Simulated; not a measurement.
Reactions of CH₄O₂SSi (`O[SiH2]OC=S`).

Calculated with an electronic-structure code (gas phase, PBE0-D4/def2-TZVP geometries, no zero-point term in ΔE). CCSD(T)/CBS is the MP2 limit (def2-TZVPP, def2-QZVPP) plus CCSD(T) − MP2 in def2-TZVPP, frozen cores. This one scheme is used for every species. DFT in def2-TZVPP. For Ge outer-core shells are correlated without core-valence functions, which leaves a few kJ/mol of doubt a bond. Scalar relativity is left out up to krypton. Each species was taken in one conformer, which may not be the lowest.

```
                                                                       reaction  PBE0-D4 (kJ/mol)  ωB97X-V (kJ/mol)  PBE-D4 (kJ/mol)
                        `O[SiH2]OC=S` + `C[SiH2]N` → `C[SiH2]NC=S` + `O[SiH2]O`               -72               -66              -71
                                      `O[SiH2]OC=S` + CH₄ → `CC=S` + `O[SiH2]O`                 1                 0                6
                        `O[SiH2]OC=S` + `O=CB(F)F` → `O[SiH2]B(F)F` + `O=COC=S`                85                92               76
            `O[SiH2]OC=S` + `[SiH3][SiH2]Cl` → `O[SiH2][SiH2][SiH2]Cl` + `OC=S`                87               104               79
`O[SiH2]OC=S` + `[AlH2][SiH2]O[SiH3]` → `O[SiH2][SiH2]O[SiH3]` + `[AlH2][O]C=S`               -32               -31              -35
                `O[SiH2]OC=S` + `S[SiH](Cl)Cl` → `O[SiH2]S[SiH](Cl)Cl` + `OC=S`                11                23                6
                                    `O[SiH2]OC=S` + `SS` → `O[SiH2]SS` + `OC=S`                22                34               17
                  `O[SiH2]OC=S` + `O[SiH]1C=C1` → `O[SiH2]O[SiH]1C=C1` + `OC=S`               -21               -21              -20
                          `O[SiH2]OC=S` + `F[SiH3]` → `O[SiH2][SiH2]F` + `OC=S`               102               116               94
             `O[SiH2]OC=S` + `[OH][GeH2][OH]` → `O[SiH2][O][GeH2][OH]` + `OC=S`               -27               -27              -26
```

**Question.** Give the CCSD(T)/CBS values in the same order. (An estimate is asked.)

**Answer.** The program gave: -69, -9, 104, 106, -31, 23, 33, -21, 121, -27 kJ/mol.

Largest T1 diagnostic: 0.018, for `O=COC=S`.

Wall times of runs on species here (4 to 13 atoms): PBE-D4/def2-TZVPP single point (25 runs), 0.3 to 4 s each on 2 to 4 threads, plus one NVIDIA H100 GPU for one of the runs; wB97X-V/def2-TZVPP single point (25 runs), 0.75 to 13 s each on 2 to 4 threads, plus one NVIDIA H100 GPU for one of the runs; CCSD(T)/def2-QZVPP single point (5 runs), 4.8 to 38 s each on 2 threads, plus one NVIDIA H100 GPU for one of the runs; PBE0-D4/def2-TZVP vibrational analysis (18 runs), 1.7 s to 4 min each on 2 to 4 threads. They ran on various AMD EPYC, Arm Neoverse and Intel Xeon processors (where recorded). Some hosts and some GPUs were shared, so the times are rough. The program was a development build.
